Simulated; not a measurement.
Results of a calculation; reference values are marked as such.
Species: Fe3+. Configuration: [Ar] 3d5 (the NIST ground configuration). Level of theory: Dirac Kohn-Sham, LDA (Slater exchange, Perdew-Wang correlation), spin-unpolarised, spherical densities, finite nucleus; open shells fill j = l - 1/2 first; Fermi nuclear charge, rms radius 3.7377 fm (a radial shooting solver on a logarithmic mesh with Libxc functionals).

X-ray form factor f0, the Fourier transform of the density (f0(0) = 23):

sin(theta)/lambda (1/angstrom)  f0 (electrons)
0.05                                    22.758
0.1                                     22.063
0.15                                    20.996
0.2                                     19.669
0.25                                    18.201
0.3                                     16.694
0.4                                     13.865
0.5                                     11.541
0.6                                      9.795
0.8                                      7.670
1                                        6.549
1.25                                     5.587
1.5                                      4.714
2                                        3.193

The calculation behind this took 0.12 s of wall time on one thread (processor not recorded).
